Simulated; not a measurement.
Problem. The californium ion Cf20+, 78 electrons, occupied as [Xe] 4f14 5d10. Calculated with a radial shooting solver on a logarithmic mesh with Libxc functionals: scalar-relativistic Kohn-Sham, PBE, spin-unpolarised, spherical densities, point nucleus. Some entries of the table are withheld. Estimate them.

orbital,occ.,eigenvalue (hartree),<r> (bohr)
1s,2,-5007.975,(1)
2s,2,(2),0.05189
2p,6,-790.2365,0.04936
3s,2,-262.4255,0.1341
3p,6,-212.5691,0.1400
3d,10,-173.8454,0.1278
4s,2,-80.86530,0.2881
4p,6,-64.60282,0.3132
4d,10,(3),(4)
4f,14,-34.76561,0.3133
5s,2,-30.08797,(5)
5p,6,-24.71533,(6)
5d,10,-19.40664,0.7165

Solution. 
(1) 1s <r> (bohr): 0.01236
(2) 2s eigenvalue (hartree): -972.7052
(3) 4d eigenvalue (hartree): -49.83744
(4) 4d <r> (bohr): 0.3235
(5) 5s <r> (bohr): 0.5781
(6) 5p <r> (bohr): 0.6447

The calculation behind this took 0.16 s of wall time on one thread (processor not recorded).
